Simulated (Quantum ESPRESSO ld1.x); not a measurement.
Values are calculated unless marked as measured or tabulated.
Question: The aim is neutral radium in [Rn] 7s2. This ld1.x (Quantum ESPRESSO 7.5) run was made with `OMP_NUM_THREADS=1 ld1.x < ld1.in > ld1.out`. Can the result be used? Name any fault.

```
 &input
    zed=88.0,
    iswitch=1,
    rel=1,
    dft='R2SCAN',
    config='[Rn] 7s2',
    prefix='ld1',
    max_out_wfc=37,
    file_charge='ld1.rho',
 /
```

Output (excerpt):

```
     Program LD1 v.7.5 starts

 %%%%%%%%%%%%%%%%%%%%%%%%%%%%%%%%%%%%%%%%%%%%%%%%%%%%%%%%%%%%%%%%%%%%%%%%%%%%%%
     Error in routine set_dft_from_name (2):
     libxc needed for this functional
 %%%%%%%%%%%%%%%%%%%%%%%%%%%%%%%%%%%%%%%%%%%%%%%%%%%%%%%%%%%%%%%%%%%%%%%%%%%%%%

     stopping ...
```

Answer: No (refused). The line at issue: dft='R2SCAN'. The program stops in set_dft_from_name with "libxc needed for this functional": this build has no Libxc. The sound input gives -24961.541 hartree.
